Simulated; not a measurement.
## Nudged elastic band run: ClH₇OSi₂

Input:

```yaml
crystal:
  periodic: [false, false, false]
  atoms:
    - { symbol: Si, position_ang: [-0.362838, 0.498944, -0.352854] }
    - { symbol: Cl, position_ang: [1.4949, 1.2989, 0.091939] }
    - { symbol: O, position_ang: [-0.324972, -1.130318, -0.158176] }
    - { symbol: Si, position_ang: [0.162505, -2.438159, 0.75058] }
    - { symbol: H, position_ang: [-0.66205, 0.804719, -1.772458] }
    - { symbol: H, position_ang: [-1.3446, 1.112671, 0.579325] }
    - { symbol: H, position_ang: [0.3187, 3.923134, -0.948049] }
    - { symbol: H, position_ang: [-0.182603, 4.419694, -1.230969] }
    - { symbol: H, position_ang: [1.651052, -2.477306, 0.831485] }
    - { symbol: H, position_ang: [-0.407702, -2.343265, 2.12744] }
    - { symbol: H, position_ang: [-0.342291, -3.668813, 0.081838] }
basis:
  gaussian: { orbitals: def2-SVP }
hamiltonian:
  xc: pbe0
neb:
  order_check: false
  images: 8
  f_tol: 0.03
  max_iterations: 60
  climbing: false
  final_atoms:
    - { symbol: Si, position_ang: [-1.12349742, 0.93298405, -0.76438415] }
    - { symbol: Cl, position_ang: [2.36161776, 1.88530864, 1.00709496] }
    - { symbol: O, position_ang: [0.14179232, -0.00308258, -0.17739509] }
    - { symbol: Si, position_ang: [0.33944927, -1.54745734, 0.45322028] }
    - { symbol: H, position_ang: [-1.90806039, 0.13442201, -1.75250956] }
    - { symbol: H, position_ang: [-2.0134873, 1.34659317, 0.35944031] }
    - { symbol: H, position_ang: [1.5203207, 1.09326152, 0.40401359] }
    - { symbol: H, position_ang: [-0.52104455, 2.12546848, -1.41755429] }
    - { symbol: H, position_ang: [1.80058318, -1.82045187, 0.49754864] }
    - { symbol: H, position_ang: [-0.24677519, -1.61549372, 1.82356869] }
    - { symbol: H, position_ang: [-0.35079737, -2.53135134, -0.43294239] }
  initial_path:
    images:
      - { positions_ang: [[-0.362838, 0.498944, -0.352854], [1.4949, 1.2989, 0.091939], [-0.324972, -1.130318, -0.158176], [0.162505, -2.438159, 0.75058], [-0.66205, 0.804719, -1.772458], [-1.3446, 1.112671, 0.579325], [0.3187, 3.923134, -0.948049], [-0.182603, 4.419694, -1.230969], [1.651052, -2.477306, 0.831485], [-0.407702, -2.343265, 2.12744], [-0.342291, -3.668813, 0.081838]] }
      - { positions_ang: [[-0.4104943, 0.57769566, -0.37658152], [1.55003877, 1.36686998, 0.07814168], [-0.33079345, -1.03441323, -0.13920042], [0.16432301, -2.35497346, 0.73240067], [-0.67463404, 0.78754386, -1.79926135], [-1.34806806, 1.16543808, 0.59510827], [0.37788925, 3.66653042, -0.87166005], [-0.22097044, 4.03263234, -1.1462124], [1.64506776, -2.36850421, 0.81838458], [-0.42301356, -2.28985908, 2.09467689], [-0.32924393, -3.54875937, 0.01430467]] }
      - { positions_ang: [[-0.45815061, 0.65644731, -0.40030905], [1.60517753, 1.43483996, 0.06434437], [-0.3366149, -0.93850847, -0.12022485], [0.16614102, -2.27178792, 0.71422134], [-0.68721808, 0.77036873, -1.8260647], [-1.35153613, 1.21820517, 0.61089153], [0.43707851, 3.40992684, -0.79527111], [-0.25933787, 3.64557069, -1.0614558], [1.63908352, -2.25970242, 0.80528416], [-0.43832513, -2.23645315, 2.06191377], [-0.31619686, -3.42870574, -0.05322865]] }
      - { positions_ang: [[-0.50580691, 0.73519897, -0.42403657], [1.6603163, 1.50280994, 0.05054705], [-0.34243635, -0.8426037, -0.10124927], [0.16795903, -2.18860238, 0.696042], [-0.69980213, 0.75319359, -1.85286806], [-1.35500419, 1.27097225, 0.6266748], [0.49626776, 3.15332326, -0.71888216], [-0.29770531, 3.25850903, -0.97669921], [1.63309928, -2.15090063, 0.79218374], [-0.45363669, -2.18304723, 2.02915066], [-0.30314978, -3.3086521, -0.12076198]] }
      - { positions_ang: [[-0.55346321, 0.81395062, -0.4477641], [1.71545507, 1.57077992, 0.03674973], [-0.3482578, -0.74669893, -0.0822737], [0.16977703, -2.10541684, 0.67786267], [-0.71238617, 0.73601845, -1.87967141], [-1.35847226, 1.32373933, 0.64245806], [0.55545702, 2.89671968, -0.64249321], [-0.33607275, 2.87144738, -0.89194261], [1.62711503, -2.04209884, 0.77908331], [-0.46894825, -2.12964131, 1.99638754], [-0.29010271, -3.18859847, -0.1882953]] }
      - { positions_ang: [[-0.63798092, 0.86217729, -0.49348967], [1.81175704, 1.63593644, 0.13843373], [-0.2963951, -0.62145055, -0.08440915], [0.18943751, -2.00644999, 0.6448227], [-0.85083177, 0.66154101, -1.87745491], [-1.43279307, 1.34973069, 0.61802643], [0.68897043, 2.5822894, -0.49226404], [-0.37367737, 2.61653343, -0.91267431], [1.64372961, -1.96911504, 0.74197927], [-0.4510675, -2.04877783, 1.96262407], [-0.29104786, -3.06221384, -0.24549312]] }
      - { positions_ang: [[-0.75936005, 0.87987898, -0.56121329], [1.94922222, 1.69827949, 0.35559903], [-0.18684824, -0.46685856, -0.10765564], [0.22694045, -1.89170183, 0.5969221], [-1.11513893, 0.52976126, -1.84621857], [-1.57796663, 1.34894631, 0.5533799], [0.896808, 2.21003243, -0.26819463], [-0.41051916, 2.49376719, -1.0388943], [1.682943, -1.93194925, 0.68087162], [-0.39999442, -1.9404568, 1.92786022], [-0.30598524, -2.92949822, -0.29235544]] }
      - { positions_ang: [[-0.88073917, 0.89758067, -0.62893691], [2.0866874, 1.76062254, 0.57276434], [-0.07730139, -0.31226657, -0.13090212], [0.26444339, -1.77695366, 0.54902149], [-1.37944608, 0.39798151, -1.81498223], [-1.72314019, 1.34816193, 0.48873337], [1.10464556, 1.83777546, -0.04412522], [-0.44736096, 2.37100095, -1.1651143], [1.7221564, -1.89478346, 0.61976396], [-0.34892134, -1.83213578, 1.89309638], [-0.32092262, -2.79678259, -0.33921776]] }
      - { positions_ang: [[-1.0021183, 0.91528236, -0.69666053], [2.22415258, 1.82296559, 0.78992965], [0.03224546, -0.15767458, -0.1541486], [0.30194633, -1.6622055, 0.50112088], [-1.64375324, 0.26620176, -1.7837459], [-1.86831375, 1.34737755, 0.42408684], [1.31248313, 1.46551849, 0.17994419], [-0.48420276, 2.24823471, -1.2913343], [1.76136979, -1.85761766, 0.5586563], [-0.29784826, -1.72381475, 1.85833254], [-0.33586, -2.66406697, -0.38608008]] }
      - { positions_ang: [[-1.12349742, 0.93298405, -0.76438415], [2.36161776, 1.88530864, 1.00709496], [0.14179232, -0.00308258, -0.17739509], [0.33944927, -1.54745734, 0.45322028], [-1.90806039, 0.13442201, -1.75250956], [-2.0134873, 1.34659317, 0.35944031], [1.5203207, 1.09326152, 0.40401359], [-0.52104455, 2.12546848, -1.41755429], [1.80058318, -1.82045187, 0.49754864], [-0.24677519, -1.61549372, 1.82356869], [-0.35079737, -2.53135134, -0.43294239]] }
```

Command:

```bash
$ dft run input.yaml --threads 2 --pin off --max-ram 3072MiB --backend cpu --events-out ev --progress --plain --runs-dir out
```

Output, in part (warnings, iteration lines, the closing report on the highest movable image, with atoms numbered from 0):

```
NEB end point (image 0): max|allowed force component| = 2.644e-2 eV/Å (the criterion of neb.relax_end_points is 1.000e-2)
NEB end point (image 9): max|allowed force component| = 1.935e-2 eV/Å (the criterion of neb.relax_end_points is 1.000e-2)
NEB iter   1: max|band force component| = 5.402e0 eV/Å  barrier→ = 2.8295 eV  barrier← = 2.1915 eV  Δτ_max = 0.2000 Å  (234 SCF iters)
NEB iter   2: max|band force component| = 2.785e0 eV/Å  barrier→ = 2.4234 eV  barrier← = 1.7854 eV  Δτ_max = 0.2000 Å  (210 SCF iters)
NEB iter   3: max|band force component| = 1.927e0 eV/Å  barrier→ = 2.3305 eV  barrier← = 1.6925 eV  Δτ_max = 0.1971 Å  (205 SCF iters)
NEB iter   4: max|band force component| = 8.937e-1 eV/Å  barrier→ = 2.1636 eV  barrier← = 1.5257 eV  Δτ_max = 0.1990 Å  (198 SCF iters)
NEB iter   5: max|band force component| = 9.574e-1 eV/Å  barrier→ = 1.9911 eV  barrier← = 1.3531 eV  Δτ_max = 0.1011 Å  (194 SCF iters)
NEB iter   6: max|band force component| = 5.395e-1 eV/Å  barrier→ = 2.0691 eV  barrier← = 1.4311 eV  Δτ_max = 0.1008 Å  (190 SCF iters)
NEB iter   7: max|band force component| = 4.810e-1 eV/Å  barrier→ = 2.1614 eV  barrier← = 1.5235 eV  Δτ_max = 0.0509 Å  (184 SCF iters)
NEB iter   8: max|band force component| = 3.170e-1 eV/Å  barrier→ = 2.1438 eV  barrier← = 1.5058 eV  Δτ_max = 0.0655 Å  (181 SCF iters)
NEB iter   9: max|band force component| = 2.452e-1 eV/Å  barrier→ = 2.1070 eV  barrier← = 1.4691 eV  Δτ_max = 0.0742 Å  (182 SCF iters)
NEB iter  10: max|band force component| = 2.436e-1 eV/Å  barrier→ = 2.1263 eV  barrier← = 1.4884 eV  Δτ_max = 0.0655 Å  (182 SCF iters)
NEB iter  11: max|band force component| = 1.722e-1 eV/Å  barrier→ = 2.0686 eV  barrier← = 1.4306 eV  Δτ_max = 0.1001 Å  (181 SCF iters)
NEB iter  12: max|band force component| = 1.101e-1 eV/Å  barrier→ = 1.9807 eV  barrier← = 1.3428 eV  Δτ_max = 0.0978 Å  (183 SCF iters)
NEB iter  13: max|band force component| = 1.391e-1 eV/Å  barrier→ = 1.8766 eV  barrier← = 1.2387 eV  Δτ_max = 0.0501 Å  (187 SCF iters)
NEB iter  14: max|band force component| = 1.225e-1 eV/Å  barrier→ = 1.8097 eV  barrier← = 1.1717 eV  Δτ_max = 0.0501 Å  (181 SCF iters)
NEB iter  15: max|band force component| = 1.411e-1 eV/Å  barrier→ = 1.7502 eV  barrier← = 1.1123 eV  Δτ_max = 0.0500 Å  (181 SCF iters)
NEB iter  16: max|band force component| = 1.483e-1 eV/Å  barrier→ = 1.7153 eV  barrier← = 1.0773 eV  Δτ_max = 0.0502 Å  (181 SCF iters)
NEB iter  17: max|band force component| = 2.262e-1 eV/Å  barrier→ = 1.6880 eV  barrier← = 1.0500 eV  Δτ_max = 0.0250 Å  (182 SCF iters)
NEB iter  18: max|band force component| = 1.259e-1 eV/Å  barrier→ = 1.6685 eV  barrier← = 1.0306 eV  Δτ_max = 0.0500 Å  (179 SCF iters)
NEB iter  19: max|band force component| = 1.348e-1 eV/Å  barrier→ = 1.6466 eV  barrier← = 1.0087 eV  Δτ_max = 0.0501 Å  (182 SCF iters)
NEB iter  20: max|band force component| = 1.391e-1 eV/Å  barrier→ = 1.6948 eV  barrier← = 1.0568 eV  Δτ_max = 0.0250 Å  (183 SCF iters)
NEB iter  21: max|band force component| = 1.331e-1 eV/Å  barrier→ = 1.7151 eV  barrier← = 1.0772 eV  Δτ_max = 0.0250 Å  (173 SCF iters)
NEB iter  22: max|band force component| = 1.080e-1 eV/Å  barrier→ = 1.7336 eV  barrier← = 1.0956 eV  Δτ_max = 0.0251 Å  (179 SCF iters)
NEB iter  23: max|band force component| = 8.297e-2 eV/Å  barrier→ = 1.7465 eV  barrier← = 1.1086 eV  Δτ_max = 0.0250 Å  (177 SCF iters)
NEB iter  24: max|band force component| = 9.685e-2 eV/Å  barrier→ = 1.7571 eV  barrier← = 1.1191 eV  Δτ_max = 0.0125 Å  (178 SCF iters)
NEB iter  25: max|band force component| = 8.591e-2 eV/Å  barrier→ = 1.7672 eV  barrier← = 1.1292 eV  Δτ_max = 0.0125 Å  (175 SCF iters)
NEB iter  26: max|band force component| = 5.296e-2 eV/Å  barrier→ = 1.7790 eV  barrier← = 1.1411 eV  Δτ_max = 0.0125 Å  (175 SCF iters)
NEB iter  27: max|band force component| = 5.721e-2 eV/Å  barrier→ = 1.7914 eV  barrier← = 1.1534 eV  Δτ_max = 0.0125 Å  (175 SCF iters)
NEB iter  28: max|band force component| = 5.291e-2 eV/Å  barrier→ = 1.7957 eV  barrier← = 1.1578 eV  Δτ_max = 0.0125 Å  (165 SCF iters)
NEB iter  29: max|band force component| = 5.780e-2 eV/Å  barrier→ = 1.7999 eV  barrier← = 1.1619 eV  Δτ_max = 0.0125 Å  (173 SCF iters)
NEB iter  30: max|band force component| = 5.489e-2 eV/Å  barrier→ = 1.8055 eV  barrier← = 1.1675 eV  Δτ_max = 0.0125 Å  (176 SCF iters)
NEB iter  31: max|band force component| = 5.616e-2 eV/Å  barrier→ = 1.8102 eV  barrier← = 1.1722 eV  Δτ_max = 0.0063 Å  (177 SCF iters)
NEB iter  32: max|band force component| = 5.587e-2 eV/Å  barrier→ = 1.8134 eV  barrier← = 1.1754 eV  Δτ_max = 0.0063 Å  (161 SCF iters)
NEB iter  33: max|band force component| = 4.568e-2 eV/Å  barrier→ = 1.8162 eV  barrier← = 1.1782 eV  Δτ_max = 0.0125 Å  (166 SCF iters)
NEB iter  34: max|band force component| = 4.584e-2 eV/Å  barrier→ = 1.8234 eV  barrier← = 1.1854 eV  Δτ_max = 0.0125 Å  (175 SCF iters)
NEB iter  35: max|band force component| = 4.381e-2 eV/Å  barrier→ = 1.8244 eV  barrier← = 1.1864 eV  Δτ_max = 0.0126 Å  (173 SCF iters)
NEB iter  36: max|band force component| = 4.448e-2 eV/Å  barrier→ = 1.8281 eV  barrier← = 1.1902 eV  Δτ_max = 0.0125 Å  (173 SCF iters)
NEB iter  37: max|band force component| = 4.651e-2 eV/Å  barrier→ = 1.8323 eV  barrier← = 1.1944 eV  Δτ_max = 0.0125 Å  (177 SCF iters)
NEB iter  38: max|band force component| = 4.703e-2 eV/Å  barrier→ = 1.8360 eV  barrier← = 1.1980 eV  Δτ_max = 0.0250 Å  (171 SCF iters)
NEB iter  39: max|band force component| = 4.829e-2 eV/Å  barrier→ = 1.8427 eV  barrier← = 1.2048 eV  Δτ_max = 0.0250 Å  (176 SCF iters)
NEB iter  40: max|band force component| = 4.389e-2 eV/Å  barrier→ = 1.8512 eV  barrier← = 1.2132 eV  Δτ_max = 0.0251 Å  (176 SCF iters)
NEB iter  41: max|band force component| = 4.981e-2 eV/Å  barrier→ = 1.8609 eV  barrier← = 1.2230 eV  Δτ_max = 0.0125 Å  (178 SCF iters)
NEB iter  42: max|band force component| = 3.606e-2 eV/Å  barrier→ = 1.8612 eV  barrier← = 1.2233 eV  Δτ_max = 0.0125 Å  (172 SCF iters)
NEB iter  43: max|band force component| = 3.425e-2 eV/Å  barrier→ = 1.8626 eV  barrier← = 1.2246 eV  Δτ_max = 0.0125 Å  (169 SCF iters)
NEB iter  44: max|band force component| = 2.986e-2 eV/Å  barrier→ = 1.8630 eV  barrier← = 1.2250 eV  Δτ_max = 0.0000 Å  (363 SCF iters)
Total energy: -30415.83647717 eV, -1117.7613739417 hartree
Atom 0 at    -0.799443     0.955006    -0.655654 Å, force    -0.426714     0.118819    -0.318343 eV/Å
Atom 1 at     1.651202     1.450218     0.689735 Å, force     0.459174     0.448691     0.248854 eV/Å
Atom 2 at    -0.384595    -0.612572    -0.325358 Å, force     0.231679     0.293436    -0.046542 eV/Å
Atom 3 at     0.274774    -1.865719     0.565744 Å, force     0.000445     0.148126    -0.048644 eV/Å
Atom 4 at    -1.241915     0.885300    -2.056702 Å, force    -0.561879    -0.184581    -0.221528 eV/Å
Atom 5 at    -1.680050     1.446108     0.430773 Å, force    -0.222151    -0.055463    -0.053225 eV/Å
Atom 6 at     0.860382     2.190583    -0.170697 Å, force     0.577551    -0.488043     0.522367 eV/Å
Atom 7 at    -0.084026     2.344193    -0.955869 Å, force    -0.043989    -0.556011     0.029604 eV/Å
Atom 8 at     1.748573    -1.908019     0.358457 Å, force     0.021388     0.027530     0.006252 eV/Å
Atom 9 at    -0.028226    -1.727945     2.022821 Å, force    -0.006944     0.095720    -0.049846 eV/Å
Atom 10 at    -0.316575    -3.156952     0.096852 Å, force    -0.028558     0.151777    -0.068950 eV/Å
Dipole moment:    -0.182878     0.046289    -0.092298 e Å
```

The forces met the threshold. No image climbed, so the highest image needn't sit at the top of the path. The orbitals stay closed-shell, which can raise the energy where a bond breaks towards radicals; this wasn't checked here.

Final band (atoms are numbered from 1 in the order of the input):

| image | path coordinate (Å) | energy (eV) | Si1–Cl2 (Å) | H7–H8 (Å) | Si1–H8 (Å) |
| --- | --- | --- | --- | --- | --- |
| 0 | 0.00 | 0.00 | 2.07 | 0.76 | 4.02 |
| 1 | 0.87 | 0.00 | 2.07 | 0.76 | 3.77 |
| 2 | 1.74 | 0.05 | 2.08 | 0.76 | 3.14 |
| 3 | 2.61 | 0.33 | 2.10 | 0.76 | 2.54 |
| 4 | 3.48 | 1.43 | 2.29 | 0.80 | 1.94 |
| 5 | 4.34 | 1.86 | 2.84 | 1.24 | 1.59 |
| 6 | 5.21 | 0.89 | 3.44 | 1.57 | 1.51 |
| 7 | 6.07 | 0.76 | 3.78 | 2.17 | 1.50 |
| 8 | 6.93 | 0.68 | 3.84 | 2.60 | 1.49 |
| 9 | 7.80 | 0.64 | 4.02 | 2.92 | 1.49 |

The run took 17 min on 2 threads of Intel(R) Xeon(R) Processor @ 2.70GHz, with other jobs on the host, peak memory 0.25 GiB.
